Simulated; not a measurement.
Basis sets compared for Cu(pzH)(CF3) (C4H4CuF3N2). The state is a singlet with charge 0. Geometry PBE-D4/def2-SVP. The program on 4 threads of Arm Neoverse V2 on a shared host; times are rough, and most runs start from earlier orbitals.

Cartesian coordinates in Å:
```
C -0.4589 0.4760 1.5867
C -1.8218 0.6256 1.9223
C -2.5168 0.3150 0.7543
C 2.8077 -0.6273 -1.7969
Cu 1.2434 -0.2579 -0.7278
F 3.9901 -0.5416 -1.0940
F 2.9699 0.2291 -2.8651
F 2.8188 -1.8890 -2.3529
N -0.3265 0.0992 0.2994
N -1.5838 0.0081 -0.1838
H 0.4347 0.6199 2.2044
H -2.2466 0.9205 2.8864
H -3.5873 0.2900 0.5247
H -1.7230 -0.2677 -1.1577
```

No other spin state of charge 0 was run. Another isomer (singlet) lies 0.08 eV lower at PBE0-D4/def2-TZVP; other spin states weren't run for this one.

Binding counts from free atoms (C triplet, Cu doublet, F doublet, N quartet, H doublet) in the same basis, without a counterpoise term.

| level | functions | energy (Eh) | HOMO (eV) | LUMO (eV) | binding per atom (eV) | wall time |
| --- | --- | --- | --- | --- | --- | --- |
| PBE-D4/def2-SVP | 177 | -2202.9146 | -4.65 | -2.07 | 4.64 | 2.3 s |
| PBE0-D4/def2-SVP | 177 | -2202.9157 | -5.92 | -1.24 | 4.43 | 3 s |

(1) Estimate the rows for PBE-D4/def2-TZVP (with forces), PBE0-D4/def2-TZVP.

Answers

(1) 
```
                         level  functions  energy (Eh)  HOMO (eV)  LUMO (eV)  binding per atom (eV)  wall time
PBE-D4/def2-TZVP (with forces)        348   -2203.8276      -5.06      -2.23                   4.53        6 s
             PBE0-D4/def2-TZVP        348   -2203.8149      -6.26      -1.34                   4.33       10 s
```
